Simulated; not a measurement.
Species: At. Configuration: [Xe] 4f14 5d10 6s1 6p6 (not the ground configuration). All-electron calculation, scalar-relativistic Kohn-Sham, r2SCAN, spin-polarised, spherical densities, finite nucleus; open shells are filled with parallel spins first (spin-orbit coupling, left out, can overturn this in heavy ions); meta-GGA in the generalised Kohn-Sham scheme; Fermi nuclear charge, rms radius 5.5391 fm. Program: a radial shooting solver on a logarithmic mesh with Libxc functionals.

Normalised radial functions P(r) = r R(r), r in bohr:

```
   r/bohr * 5d down, o 6s up (the largest magnitude, 1.07, reaches the edge; | marks zero, & curves that meet)
 0.002325                             * o
 0.003668                             * o
 0.005787                             * o
 0.009203                             * o
  0.01452                             *o
  0.02291                            o|*
  0.03614                         o   |  *
  0.05703                           o |      *
  0.08998                             |  o      *
    0.142                             |    o*
    0.224                     *  o    |
   0.3534                *       o    |
   0.5575                             |       * o
   0.8867                             | o                        *
    1.399          o                  |                   *
    2.207           o                 |     *
    3.483                       o     |*
    5.495                            o*
    8.669                             &
```

5d down: eigenvalue -41.997 eV, 2 radial nodes at r = 0.174, 0.490 bohr, <r> = 1.11 bohr, 90 % of the charge inside 1.65 bohr. 6s up: eigenvalue -21.560 eV, 5 radial nodes at r = 0.0176, 0.0714, 0.184, 0.410, 0.932 bohr, <r> = 1.94 bohr, 90 % of the charge inside 2.81 bohr.

Time and hardware: the calculation behind this took 0.24 s on one thread (processor not recorded).
